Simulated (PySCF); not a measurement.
Cu(hfac)(C3H6): computed shieldings and shifts

Cu(hfac)(C3H6), C8H7CuF6O2, point group C1.

Bonds: Cu1-O2, Cu1-O14, Cu1-C16, Cu1-C17, O2-C3, C3-C4, C3-C8, C4-F5, C4-F6, C4-F7, C8-C9, C9-C10, C9-O14, C10-F11, C10-F12, C10-F13, C16-C17, C17-C18. C8 carries H15; C16 carries H19, H20; C17 carries H21; C18 carries H22, H23, H24.

GIAO calculations in PySCF on the PBE0-D3(BJ)/def2-SVP structure: isolated species, non-relativistic, equivalent atoms averaged; basis pcSseg-1 (pcSseg-2 on Cu).

(1) Give the isotropic shieldings (ppm) with B3LYP, PBE, PBE0.

(2) And the chemical shifts, against references computed in the same way?

(3) Which part of the shielding of Cu1 depends on the functional?

## Answers

(1) 
```tsv
atoms	environment	B3LYP	PBE	PBE0
Cu1	Cu bonded to 2 C, 2 O	422	131	455
F5/F6/F7/F11/F12/F13	fluorine bonded to C	264.8	251.9	268.6
O2/O14	oxygen bonded to C, Cu	-15.4	-13.7	-9.9
C3/C9	carbon bonded to 2 C, O	-6.5	0.8	-0.6
C4/C10	carbon bonded to C, 3 F	54.6	52.3	61.9
C17	carbon bonded to 2 C, Cu, H	70.9	77.6	77.1
C8	carbon bonded to 2 C, H	85.7	85.8	91.1
C16	carbon bonded to C, Cu, 2 H	94.0	99.7	98.8
C18	carbon bonded to C, 3 H	157.0	157.2	162.6
H15	hydrogen on a carbon bonded to 2 C	25.01	24.73	24.80
H21	hydrogen on a carbon bonded to 2 C, Cu	26.20	26.06	26.05
H19/H20	hydrogen on a carbon bonded to C, Cu	27.05	26.92	26.86
H22/H23/H24	hydrogen on a carbon bonded to C	29.42	29.24	29.30
HOMO–LUMO gap (eV)	–	4.71	2.88	5.14
```

(2) 
```tsv
atoms	nucleus, reference	B3LYP	PBE	PBE0
F5/F6/F7/F11/F12/F13	¹⁹F, CFCl3	-92.9	-107.2	-91.4
O2/O14	¹⁷O, H2O	349.5	348.4	344.5
C3/C9	¹³C, TMS	185.7	179.2	185.1
C4/C10	¹³C, TMS	124.6	127.7	122.5
C17	¹³C, TMS	108.3	102.4	107.3
C8	¹³C, TMS	93.5	94.2	93.3
C16	¹³C, TMS	85.2	80.4	85.6
C18	¹³C, TMS	22.3	22.8	21.8
H15	¹H, TMS	6.38	6.47	6.47
H21	¹H, TMS	5.18	5.13	5.22
H19/H20	¹H, TMS	4.34	4.28	4.41
H22/H23/H24	¹H, TMS	1.97	1.96	1.97
```

(3) Diamagnetic: B3LYP 2416, PBE 2414, PBE0 2416 ppm; paramagnetic: B3LYP -1994, PBE -2283, PBE0 -1961 ppm. The diamagnetic part, set mainly by inner electrons, hardly moves; the paramagnetic part goes with low-lying magnetically allowed excitations and carries the spread.

Unscaled 19F shifts against computed CFCl3 carry errors that often reach 10 to 50 ppm. Unscaled 17O shifts of doubly bonded oxygen tend to come out too high, by tens of ppm or more. Experimental scales use liquid or dissolved standards, which lie at an offset from isolated H2O (liquid H2O: subtract about 36 ppm).

Wall time of the runs with 24 atoms in the input: B3LYP/pcSseg-1 Cu:pcSseg-2 NMR shielding, 3.2 min; PBE0/pcSseg-1 Cu:pcSseg-2 NMR shielding, 4 min; PBE/pcSseg-1 Cu:pcSseg-2 NMR shielding, 4.4 min. They ran on 2 threads of Intel Xeon Platinum 8259CL. Each time covers all that its run computed. The hosts were shared with other jobs, which can slow a run.
